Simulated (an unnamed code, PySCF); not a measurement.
Se(I)(SMe) (CH3ISSe), SMILES CS[Se]I. Atoms are numbered in the order given.

```xyz
7

Se    -0.1193    -0.6218     1.0421
I      0.7285     1.3376    -0.3896
S     -0.6921    -2.1338    -0.3878
C     -2.3446    -1.6081    -0.9119
H     -3.0302    -1.5418    -0.0570
H     -2.7001    -2.3781    -1.6132
H     -2.2872    -0.6426    -1.4342
```

Geometry: PBE0-D3(BJ)/def2-SVP. This is a generated structure with no PubChem entry under its InChIKey; it may be hypothetical. The def2 effective core potentials stand for the cores of I; spin–orbit coupling is left out. Other conformers were not sampled.

Two levels are set side by side: PBE-D3(BJ)/def2-SVP (unnamed code) and PBE0-D3(BJ)/def2-SVP (unnamed code). Each level has its own optimised geometry; the coordinates shown are those of the second. Frequencies come from the Hessian of PySCF at each geometry. Differences are taken from unrounded values.

```
quantity                            PBE0-D3(BJ)  PBE-D3(BJ)  PBE-D3(BJ) minus PBE0-D3(BJ)
----------------------------------  -----------  ----------  ----------------------------
mean bond length (Å)                      1.640       1.657                         0.017
bond Se1–I2 (Å)                           2.571       2.618                         0.047
bond Se1–S3 (Å)                           2.158       2.172                         0.013
bond S3–C4 (Å)                            1.812       1.830                         0.018
bond C4–H5 (Å)                            1.098       1.106                         0.008
bond C4–H6 (Å)                            1.101       1.109                         0.008
bond C4–H7 (Å)                            1.099       1.107                         0.008
highest harmonic wavenumber (cm⁻¹)         3196        3106                           -90
mean harmonic wavenumber (cm⁻¹)            1167        1125                           -42
zero-point energy (kcal/mol)              25.02       24.13                         -0.89
```

Exact exchange shortens and stiffens bonds; PBE has none. Differences between two approximate levels are no errors against the true value.
